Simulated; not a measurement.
The numbers below are computed, except where a source is named.
Species: the fermium ion Fm39+. Configuration: [Kr] 4d10 4f14 5s1. Level of theory: scalar-relativistic Kohn-Sham, LDA (Slater exchange, VWN5 correlation), spin-polarised, spherical densities, finite nucleus; open shells are filled with parallel spins first (spin-orbit coupling, left out, can overturn this in heavy ions); Fermi nuclear charge, rms radius 5.89 fm (estimated from 0.836 A^(1/3) + 0.57 fm) (a radial shooting solver on a logarithmic mesh with Libxc functionals).

Normalised radial functions P(r) = r R(r), r in bohr:

```
   r/bohr * 4d up, o 4f down (the largest magnitude, 2.05, reaches the edge; | marks zero, & curves that meet)
 0.001237                             &
 0.001406                             &
 0.001611                             &
 0.001831                             &
 0.002081                             &
 0.002365                             &
 0.002688                             &
 0.003055                             &
   0.0035                             &
 0.003977                             &
 0.004521                             &
 0.005138                             &
 0.005839                             &
 0.006637                             &
 0.007604                             &
 0.008642                             &
 0.009822                             &
  0.01116                             o*
  0.01269                             o*
  0.01454                             o*
  0.01652                             o *
  0.01878                             o *
  0.02134                             o  *
  0.02426                             o   *
  0.02757                             o    *
  0.03158                             o     *
   0.0359                             |o      *
   0.0408                             |o       *
  0.04637                             |o         *
   0.0527                             | o          *
   0.0599                             |  o           *
  0.06862                             |   o           *
  0.07799                             |     o          *
  0.08864                             |       o       *
   0.1007                             |         o   *
   0.1145                             |          * o
   0.1312                             |    *          o
   0.1491                            *|                  o
   0.1695                     *       |                     o
   0.1926              *              |                       o
   0.2189        *                    |                        o
   0.2488    *                        |                         o
    0.285  *                          |                        o
    0.324   *                         |                      o
   0.3682      *                      |                   o
   0.4185           *                 |               o
   0.4756                *            |           o
   0.5406                    *        |       o
   0.6193                        *    |    o
   0.7039                           * |  o
      0.8                            *|o
   0.9093                             *o
    1.033                             &
    1.175                             &
    1.346                             &
    1.529                             &
    1.738                             &
```

4d up: eigenvalue -2256.0 eV, 1 radial node at r = 0.147 bohr, <r> = 0.307 bohr, 90 % of the charge inside 0.451 bohr. 4f down: eigenvalue -1828.6 eV, 0 radial nodes, <r> = 0.292 bohr, 90 % of the charge inside 0.442 bohr.

Cost: the run behind this took 0.21 s of wall time on one thread (processor not recorded).
